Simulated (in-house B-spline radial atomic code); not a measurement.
Ionisation energies along the 40-electron series, configuration 1s2 2s2 2p6 3s2 3p6 3d10 4s2 4p6 4d3/2(4), as differences of self-consistent energies. Dirac energy differences include first-order Breit, QED and recoil terms. NIST's values go from ground level to ground level; the uncertainty of those that are theory runs from under 0.1 % in few-electron ions to several per cent in heavy many-electron ones. Computed with a radial B-spline atomic code at the basis-set limit: Dirac-Hartree-Fock, jj configuration that fills j = l - 1/2 first, finite nuclei.

A number in brackets counts the electrons of a j subshell.

```json
{"ion": "Fr47+", "configuration after": "[Kr] 4d3/2(3)", "ionisation energy (eV)": "2563.7", "IE/(q+1)² (eV)": "1.1127", "-ε less Coulomb ΔSCF (eV)": "1.1638", "Breit and QED recoil part (eV)": "-2.087", "tabulated value (eV)": "2564", "tabulated kind": "tabulated theory", "computed minus tabulated (eV)": "0"}
{"ion": "Ra48+", "configuration after": "[Kr] 4d3/2(3)", "ionisation energy (eV)": "2661.9", "IE/(q+1)² (eV)": "1.1087", "-ε less Coulomb ΔSCF (eV)": "1.1682", "Breit and QED recoil part (eV)": "-2.2066", "tabulated value (eV)": "2662", "tabulated kind": "tabulated theory", "computed minus tabulated (eV)": "0"}
{"ion": "Ac49+", "configuration after": "[Kr] 4d3/2(3)", "ionisation energy (eV)": "2761.9", "IE/(q+1)² (eV)": "1.1048", "-ε less Coulomb ΔSCF (eV)": "1.1726", "Breit and QED recoil part (eV)": "-2.3307", "tabulated value (eV)": "2762", "tabulated kind": "tabulated theory", "computed minus tabulated (eV)": "0"}
{"ion": "Th50+", "configuration after": "[Kr] 4d3/2(3)", "ionisation energy (eV)": "?", "IE/(q+1)² (eV)": "?", "-ε less Coulomb ΔSCF (eV)": "?", "Breit and QED recoil part (eV)": "?", "tabulated value (eV)": "?", "tabulated kind": "tabulated theory", "computed minus tabulated (eV)": "?"}
{"ion": "Pa51+", "configuration after": "[Kr] 4d3/2(3)", "ionisation energy (eV)": "2967.5", "IE/(q+1)² (eV)": "1.0975", "-ε less Coulomb ΔSCF (eV)": "1.1813", "Breit and QED recoil part (eV)": "-2.5926", "tabulated value (eV)": "2968", "tabulated kind": "tabulated theory", "computed minus tabulated (eV)": "0"}
{"ion": "U52+", "configuration after": "[Kr] 4d3/2(3)", "ionisation energy (eV)": "3073.2", "IE/(q+1)² (eV)": "1.094", "-ε less Coulomb ΔSCF (eV)": "1.1856", "Breit and QED recoil part (eV)": "-2.7306", "tabulated value (eV)": "3073", "tabulated kind": "tabulated theory", "computed minus tabulated (eV)": "0"}
{"ion": "Np53+", "configuration after": "[Kr] 4d3/2(3)", "ionisation energy (eV)": "3180.6", "IE/(q+1)² (eV)": "1.0908", "-ε less Coulomb ΔSCF (eV)": "1.1899", "Breit and QED recoil part (eV)": "-2.8734", "tabulated value (eV)": "3181", "tabulated kind": "tabulated theory", "computed minus tabulated (eV)": "0"}
{"ion": "Pu54+", "configuration after": "[Kr] 4d3/2(3)", "ionisation energy (eV)": "3290.0", "IE/(q+1)² (eV)": "1.0876", "-ε less Coulomb ΔSCF (eV)": "1.1942", "Breit and QED recoil part (eV)": "-3.0211", "tabulated value (eV)": "3290", "tabulated kind": "tabulated theory", "computed minus tabulated (eV)": "0"}
{"ion": "Am55+", "configuration after": "[Kr] 4d3/2(3)", "ionisation energy (eV)": "3401.3", "IE/(q+1)² (eV)": "1.0846", "-ε less Coulomb ΔSCF (eV)": "1.1985", "Breit and QED recoil part (eV)": "-3.1738", "tabulated value (eV)": "3402", "tabulated kind": "tabulated theory", "computed minus tabulated (eV)": "-1"}
{"ion": "Cm56+", "configuration after": "[Kr] 4d3/2(3)", "ionisation energy (eV)": "3514.5", "IE/(q+1)² (eV)": "1.0817", "-ε less Coulomb ΔSCF (eV)": "1.2028", "Breit and QED recoil part (eV)": "-3.3314", "tabulated value (eV)": "3515", "tabulated kind": "tabulated theory", "computed minus tabulated (eV)": "-1"}
{"ion": "Bk57+", "configuration after": "[Kr] 4d3/2(3)", "ionisation energy (eV)": "3629.5", "IE/(q+1)² (eV)": "1.0789", "-ε less Coulomb ΔSCF (eV)": "1.2071", "Breit and QED recoil part (eV)": "-3.4943", "tabulated value (eV)": "3630", "tabulated kind": "tabulated theory", "computed minus tabulated (eV)": "0"}
{"ion": "Cf58+", "configuration after": "[Kr] 4d3/2(3)", "ionisation energy (eV)": "?", "IE/(q+1)² (eV)": "?", "-ε less Coulomb ΔSCF (eV)": "?", "Breit and QED recoil part (eV)": "?", "tabulated value (eV)": "?", "tabulated kind": "tabulated theory", "computed minus tabulated (eV)": "?"}
{"ion": "Es59+", "configuration after": "[Kr] 4d3/2(3)", "ionisation energy (eV)": "3865.4", "IE/(q+1)² (eV)": "1.0737", "-ε less Coulomb ΔSCF (eV)": "1.2157", "Breit and QED recoil part (eV)": "-3.8359", "tabulated value (eV)": "3866", "tabulated kind": "tabulated theory", "computed minus tabulated (eV)": "-1"}
{"ion": "Fm60+", "configuration after": "[Kr] 4d3/2(3)", "ionisation energy (eV)": "3986.2", "IE/(q+1)² (eV)": "1.0713", "-ε less Coulomb ΔSCF (eV)": "1.2199", "Breit and QED recoil part (eV)": "-4.0149", "tabulated value (eV)": "3986", "tabulated kind": "tabulated theory", "computed minus tabulated (eV)": "0"}
{"ion": "Md61+", "configuration after": "[Kr] 4d3/2(3)", "ionisation energy (eV)": "4108.9", "IE/(q+1)² (eV)": "1.0689", "-ε less Coulomb ΔSCF (eV)": "1.2242", "Breit and QED recoil part (eV)": "-4.1994", "tabulated value (eV)": "4109", "tabulated kind": "tabulated theory", "computed minus tabulated (eV)": "0"}
{"ion": "No62+", "configuration after": "[Kr] 4d3/2(3)", "ionisation energy (eV)": "4233.5", "IE/(q+1)² (eV)": "1.0667", "-ε less Coulomb ΔSCF (eV)": "1.2285", "Breit and QED recoil part (eV)": "-4.3895", "tabulated value (eV)": "4234", "tabulated kind": "tabulated theory", "computed minus tabulated (eV)": "0"}
{"ion": "Lr63+", "configuration after": "[Kr] 4d3/2(3)", "ionisation energy (eV)": "?", "IE/(q+1)² (eV)": "?", "-ε less Coulomb ΔSCF (eV)": "?", "Breit and QED recoil part (eV)": "?", "tabulated value (eV)": "?", "tabulated kind": "tabulated theory", "computed minus tabulated (eV)": "?"}
{"ion": "Rf64+", "configuration after": "[Kr] 4d3/2(3)", "ionisation energy (eV)": "4488.6", "IE/(q+1)² (eV)": "1.0624", "-ε less Coulomb ΔSCF (eV)": "1.2371", "Breit and QED recoil part (eV)": "-4.787", "tabulated value (eV)": "4489", "tabulated kind": "tabulated theory", "computed minus tabulated (eV)": "0"}
{"ion": "Db65+", "configuration after": "[Kr] 4d3/2(3)", "ionisation energy (eV)": "4619.1", "IE/(q+1)² (eV)": "1.0604", "-ε less Coulomb ΔSCF (eV)": "1.2414", "Breit and QED recoil part (eV)": "-4.9946", "tabulated value (eV)": "4620", "tabulated kind": "tabulated theory", "computed minus tabulated (eV)": "-1"}
{"ion": "Sg66+", "configuration after": "[Kr] 4d3/2(3)", "ionisation energy (eV)": "4751.5", "IE/(q+1)² (eV)": "1.0585", "-ε less Coulomb ΔSCF (eV)": "1.2457", "Breit and QED recoil part (eV)": "-5.2082", "tabulated value (eV)": "4750", "tabulated kind": "tabulated theory", "computed minus tabulated (eV)": "2"}
{"ion": "Bh67+", "configuration after": "[Kr] 4d3/2(3)", "ionisation energy (eV)": "4885.9", "IE/(q+1)² (eV)": "1.0566", "-ε less Coulomb ΔSCF (eV)": "1.25", "Breit and QED recoil part (eV)": "-5.428", "tabulated value (eV)": "4890", "tabulated kind": "tabulated theory", "computed minus tabulated (eV)": "-4"}
{"ion": "Hs68+", "configuration after": "[Kr] 4d3/2(3)", "ionisation energy (eV)": "5022.3", "IE/(q+1)² (eV)": "1.0549", "-ε less Coulomb ΔSCF (eV)": "1.2544", "Breit and QED recoil part (eV)": "-5.6539", "tabulated value (eV)": "5020", "tabulated kind": "tabulated theory", "computed minus tabulated (eV)": "2"}
{"ion": "Mt69+", "configuration after": "[Kr] 4d3/2(3)", "ionisation energy (eV)": "5160.6", "IE/(q+1)² (eV)": "1.0532", "-ε less Coulomb ΔSCF (eV)": "1.2587", "Breit and QED recoil part (eV)": "-5.8863", "tabulated value (eV)": "5160", "tabulated kind": "tabulated theory", "computed minus tabulated (eV)": "1"}
```

Problem. Fill in the row of Th50+.

Solution. ionisation energy (eV): 2863.8; IE/(q+1)² (eV): 1.101; -ε less Coulomb ΔSCF (eV): 1.177; Breit and QED recoil part (eV): -2.4594; tabulated value (eV): 2864; computed minus tabulated (eV): 0.

Problem. Fill in the row of Cf58+.

Solution. ionisation energy (eV): 3746.5; IE/(q+1)² (eV): 1.0763; -ε less Coulomb ΔSCF (eV): 1.2114; Breit and QED recoil part (eV): -3.6624; tabulated value (eV): 3747; computed minus tabulated (eV): -1.

Problem. Fill in the row of Lr63+.

Solution. ionisation energy (eV): 4360.1; IE/(q+1)² (eV): 1.0645; -ε less Coulomb ΔSCF (eV): 1.2328; Breit and QED recoil part (eV): -4.5854; tabulated value (eV): 4360; computed minus tabulated (eV): 0.

Cost: 46 timed runs behind this needed 0.32 to 0.55 s of wall time each (median 0.5 s), on one thread (processor not recorded).
